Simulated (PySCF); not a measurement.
Geometry:
```json
{"atom": "C1", "x (Å)": "-2.573", "y (Å)": "-0.258", "z (Å)": "-0.538"}
{"atom": "C2", "x (Å)": "-1.473", "y (Å)": "0.469", "z (Å)": "-0.362"}
{"atom": "C3", "x (Å)": "-1.534", "y (Å)": "1.970", "z (Å)": "-0.412"}
{"atom": "C4", "x (Å)": "-0.154", "y (Å)": "-0.132", "z (Å)": "-0.115"}
{"atom": "C5", "x (Å)": "0.963", "y (Å)": "0.466", "z (Å)": "-0.553"}
{"atom": "O6", "x (Å)": "2.191", "y (Å)": "-0.040", "z (Å)": "-0.343"}
{"atom": "Si7", "x (Å)": "3.670", "y (Å)": "0.417", "z (Å)": "-0.855"}
{"atom": "C8", "x (Å)": "-0.023", "y (Å)": "-1.419", "z (Å)": "0.650"}
{"atom": "C9", "x (Å)": "-0.850", "y (Å)": "-1.477", "z (Å)": "1.921"}
{"atom": "Cl10", "x (Å)": "-0.457", "y (Å)": "-2.817", "z (Å)": "-0.410"}
{"atom": "H11", "x (Å)": "-3.527", "y (Å)": "0.212", "z (Å)": "-0.711"}
{"atom": "H12", "x (Å)": "-2.565", "y (Å)": "-1.333", "z (Å)": "-0.553"}
{"atom": "H13", "x (Å)": "-2.562", "y (Å)": "2.308", "z (Å)": "-0.310"}
{"atom": "H14", "x (Å)": "-0.936", "y (Å)": "2.407", "z (Å)": "0.385"}
{"atom": "H15", "x (Å)": "-1.154", "y (Å)": "2.338", "z (Å)": "-1.365"}
{"atom": "H16", "x (Å)": "0.927", "y (Å)": "1.390", "z (Å)": "-1.115"}
{"atom": "H17", "x (Å)": "3.741", "y (Å)": "0.382", "z (Å)": "-2.316"}
{"atom": "H18", "x (Å)": "3.955", "y (Å)": "1.780", "z (Å)": "-0.399"}
{"atom": "H19", "x (Å)": "4.461", "y (Å)": "-0.602", "z (Å)": "-0.188"}
{"atom": "H20", "x (Å)": "1.033", "y (Å)": "-1.575", "z (Å)": "0.881"}
{"atom": "H21", "x (Å)": "-1.907", "y (Å)": "-1.347", "z (Å)": "1.708"}
{"atom": "H22", "x (Å)": "-0.529", "y (Å)": "-0.679", "z (Å)": "2.589"}
{"atom": "H23", "x (Å)": "-0.703", "y (Å)": "-2.432", "z (Å)": "2.420"}
```

PySCF 2.14 calculation with geometry from GFN2-xTB and PBE0/pcSseg-1 with gauge-including orbitals; non-relativistic, no solvent, equivalent nuclei averaged, a single conformation.

Predict the 2D correlation tables (HSQC, COSY, HMBC).

## Answers



HSQC (one-bond C–H):
```
                δH          δC
        6.45 (H16)  146.7 (C5)
        6.26 (H12)  121.9 (C1)
        5.66 (H20)   55.0 (C8)
        5.52 (H11)  121.9 (C1)
1.94 (H13/H14/H15)   26.4 (C3)
1.63 (H21/H22/H23)   24.7 (C9)
```

COSY cross peaks (H two or three bonds apart, from the bond graph; peaks can be absent where the dihedral angle is near 90°):
```
        δH                  δH
6.26 (H12)          5.52 (H11)
5.66 (H20)  1.63 (H21/H22/H23)
```

HMBC (two and three bonds, from the bond graph):
```
                δH                                             δC
        6.45 (H16)              142.9 (C2), 135.4 (C4), 55.0 (C8)
        6.26 (H12)              142.9 (C2), 135.4 (C4), 26.4 (C3)
        5.66 (H20)  146.7 (C5), 142.9 (C2), 135.4 (C4), 24.7 (C9)
        5.52 (H11)              142.9 (C2), 135.4 (C4), 26.4 (C3)
5.10 (H17/H18/H19)                                     146.7 (C5)
1.94 (H13/H14/H15)             142.9 (C2), 135.4 (C4), 121.9 (C1)
1.63 (H21/H22/H23)                          135.4 (C4), 55.0 (C8)
```

δ = σ(ref) − σ, references computed at the same level: ¹H, ¹³C against TMS.

Short H···H contacts in this conformer between protons four or more bonds apart (candidates for NOE cross peaks, intensity ∝ r⁻⁶): H15···H16 2.30 Å, H11···H13 2.34 Å, H12···H21 2.36 Å.

Carbons that carry Cl, above all several Cl atoms, come out too deshielded, partly because spin–orbit coupling is missing. Shifts are as computed. Against solution values, carbons near 30 ppm lie about +3 ppm off and those near 130 ppm about +5 ppm; carbons on Cl a further +6 ppm. Of 1309 compounds with measured shifts, 239 miss one by over three times the rms of a fit or turn the order of signals round; such compounds aren't used in these exercises.

The PBE0/pcSseg-1 NMR shielding run behind this (23 atoms in its input) took 2 min (wall time) on one thread of Arm Neoverse N1, with a peak memory of 1.2 GiB. The host was shared with other jobs.
